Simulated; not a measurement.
The gradient vanishes at this geometry of WH6.

```xyz
7

W      0.0000     0.0000     0.0000
H      0.0000     0.0000     1.7956
H      0.0000     0.0000    -1.7956
H      1.7956     0.0000     0.0000
H      0.0000     1.7956     0.0000
H     -1.7956     0.0000     0.0000
H      0.0000    -1.7956     0.0000
```
Charge 0, spin multiplicity 1.

### Question
Is this stationary point a minimum or a saddle point for CCSD(T)/def2-TZVP with def2 ECPs, restricted, no frozen orbitals? Give the evidence from the Hessian.

### Answer
Saddle of order 6, 3868i, 3868i, 3868i, 2501i cm⁻¹. Harmonic wavenumbers (cm⁻¹): 3868i, 3868i, 3868i, 2501i, 2501i, 2501i (the lowest ones). The lowest imaginary mode moves mainly H4, H7, H6, H5. Stepping along it and relaxing lowers the energy by 4.23 eV: the bonds are kept, in a shape that is six-coordinate with largest angles of 180° and 123° (that point against this one: H–W 1.70/1.77 against 1.80 Å; sorted bond angles differing by up to 57°), and the point group is then D2d (saddle of order 2, 322i, 322i cm⁻¹). Further pushes lead 1.38 eV lower still, to a minimum (same bonds, six-coordinate with largest angles of 120° and 120°; C5v). Frozen orbitals beyond the core potentials: 0. Spin–orbit coupling is left out, which matters for heavy atoms. At the first point: An imaginary wavenumber of thousands of cm⁻¹ is too large for a motion of nuclei on one smooth surface; it usually comes from a determinant near an instability or a crossing of states.
